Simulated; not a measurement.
Reaction (redistribution): `C=[CH][AlH][F]` + `[AlH2][O]P` → `[F][AlH][PH2]` + `C=C[O][AlH2]`

Calculated with an electronic-structure code (gas phase, PBE0-D4/def2-TZVP geometries, no zero-point term in ΔE). CCSD(T)/CBS is the MP2 limit (def2-TZVPP, def2-QZVPP) plus CCSD(T) − MP2 in def2-TZVPP, frozen cores. Functionals use def2-TZVPP. One conformer a species, not always the lowest.

CCSD(T)/CBS gives +3.6 kcal/mol.

Task: Another level gave +3.9 kcal/mol. Which?
A. r2SCAN0-D4/def2-TZVPP
B. CCSD/def2-TZVPP
C. LDA (SPW92)/def2-TZVPP
D. PBE0-D4/def2-TZVPP

Result: B. CCSD/def2-TZVPP 3.9, PBE0-D4 -0.6, r2SCAN0-D4 1.0, LDA (SPW92) -4.2 kcal/mol.

Task: What do rigid-rotor, harmonic-oscillator terms from PBE0-D4/def2-TZVP frequencies (298.15 K, 1 bar) make of the CCSD(T)/CBS value? (Estimate.)

Result: the program gave: ΔZPE = 0.0 kcal/mol, ΔH = +3.5 kcal/mol, ΔS = -10 J/(mol·K), ΔG = +4.3 kcal/mol. Modes under 50 cm⁻¹ make the entropy rough.

Largest T1 diagnostic among the species: 0.014.

From BLYP to BHLYP (50 % exact exchange), in def2-TZVPP and without D4, ΔE moves by +2.7 kcal/mol. At CCSD(T), def2-SVP lies −5.0 kcal/mol from the extrapolated value and def2-TZVPP −0.5 kcal/mol.

CCSD(T)/CBS has its own doubt, a few kJ/mol and more with outer-core shells, so smaller differences from it don't rank the levels.

Wall times of runs on species here (6 to 9 atoms): CCSD(T)/def2-SVP single point (4 runs), 0.7 to 3.1 s each; PBE0-D4/def2-TZVP vibrational analysis (4 runs), 34 s to 2.1 min each. They ran on 2 threads of various Arm Neoverse and Intel Xeon processors (where recorded). Some hosts were shared, and the program was a development build.
